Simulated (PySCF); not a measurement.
C3H4BrF. Atoms are numbered in the order given.

```xyz
9

C      1.3744    -1.6822     0.0000
C     -0.0929    -1.4446     0.0000
F     -0.8086    -2.5877     0.0000
C     -0.7793    -0.2977     0.0000
Br     0.0253     1.4116     0.0000
H      1.6587    -2.2706     0.8880
H      1.9301    -0.7372     0.0000
H      1.6587    -2.2706    -0.8880
H     -1.8693    -0.2934     0.0000
```

Geometry optimised at B3LYP-D3(BJ)/def2-SVP.

All values below come from PBE/def2-TZVP (PySCF).

ESP charges are fitted to the potential on shells at 1.4 to 2.0 van der Waals radii. Atomic charges (e):

```tsv
atom	Löwdin	Mulliken	IAO	ESP fit	meta-Löwdin
C1	-0.28	-0.34	-0.46	-0.55	-0.37
C2	-0.38	0.17	0.29	0.50	0.29
F3	0.21	-0.16	-0.25	-0.21	-0.25
C4	-0.43	-0.18	-0.30	___	-0.23
Br5	0.32	-0.05	0.03	___	-0.01
H6	0.14	0.14	0.17	0.17	0.14
H7	0.14	0.14	0.17	0.16	0.14
H8	0.14	0.14	0.17	0.17	0.14
H9	0.14	0.15	0.18	___	0.15
```

Task: Complete the blanks. (Estimate from the structure and the level; the computed values follow.)

Result: 
- C4, ESP fit: -0.50
- Br5, ESP fit: 0.00
- H9, ESP fit: 0.26

Task: Give the Mayer and Wiberg (Löwdin basis) orders of the bonds. (Estimate from the structure and the level; the computed values follow.)

Result: 
```
bond    Mayer  Wiberg
------  -----  ------
C1–C2    1.02    1.30
C2–F3    1.06    1.70
C2–C4    1.83    2.00
C4–Br5   1.08    1.64
C1–H6    0.94    0.88
C1–H7    0.95    0.88
C1–H8    0.94    0.88
C4–H9    0.93    0.86
```
